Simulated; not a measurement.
Total energies of Ru(PH3)2(CO)3 (C₃H₆O₃P₂Ru) from the program at r2SCAN-D4/def2-TZVP, gas phase (1 Eh = 27.2114 eV = 2625.5 kJ/mol). The reference geometry is relaxed at PBE-D4/def2-SVP.

```xyz
15

Ru    0.003    0.001    0.010
P    -0.650   -0.171   -2.214
H    -1.821   -0.925   -2.548
H     0.242   -0.760   -3.167
H    -0.966    1.018   -2.948
P     0.657    0.173    2.236
H     1.043   -1.008    2.947
H    -0.261    0.691    3.203
H     1.783    0.986    2.580
C    -1.497   -1.081    0.525
O    -2.420   -1.742    0.807
C    -0.180    1.910   -0.092
O    -0.300    3.069   -0.186
C     1.679   -0.827   -0.428
O     2.689   -1.334   -0.726
```

```
                 state                    geometry  energy (Eh)
      charge 0 singlet                   reference  -1121.33795
      charge 1 doublet                   reference  -1121.05486
      charge 0 triplet  relaxed at PBE-D4/def2-SVP  -1121.27274
free Ru atom (quintet)                           –    -94.83724
 free P atom (quartet)                           –   -341.23792
 free H atom (doublet)                           –     -0.49993
 free C atom (triplet)                           –    -37.83292
 free O atom (triplet)                           –    -75.05861
```

In the def2 sets Ru takes a core potential; there is no spin–orbit coupling.

(1) Work out the vertical ionisation energy to the doublet.

(2) Which of the charge 0 states is lowest, and how far above it are the others?

(3) What is the binding energy per atom against free atoms?

(1) E(charge 1 doublet) − E(charge 0 singlet) = -1121.05486 − (-1121.33795) = 0.28309 Eh = 7.70 eV. For comparison, −ε of the highest occupied level is 5.35 eV at this level, 2.35 eV less.

(2) The singlet. triplet: -1121.27274 − (-1121.33795) = 0.06521 Eh = 171.2 kJ/mol.

(3) Atoms: 1 × (-94.83724) + 2 × (-341.23792) + 6 × (-0.49993) + 3 × (-37.83292) + 3 × (-75.05861) = -1118.98725 Eh. Binding: -1118.98725 − (-1121.33795) = 2.35070 Eh = 63.97 eV, or 4.26 eV for each of 15 atoms (no zero-point energy, no counterpoise term).

Time and hardware: 3 timed runs behind this (r2SCAN-D4/def2-TZVP single point; inputs of 15 atoms) took 6.5 to 10 s of wall time each, on one NVIDIA H100 GPU, with 2 threads of AMD EPYC 7R13. Launch command: `dft run in.yaml --threads 2 --pin off --events-out ev --progress --plain --max-ram 32768MiB --backend cuda --devices 0, --max-vram 18GiB`. The hosts and some GPUs were shared, and the program was a development build.
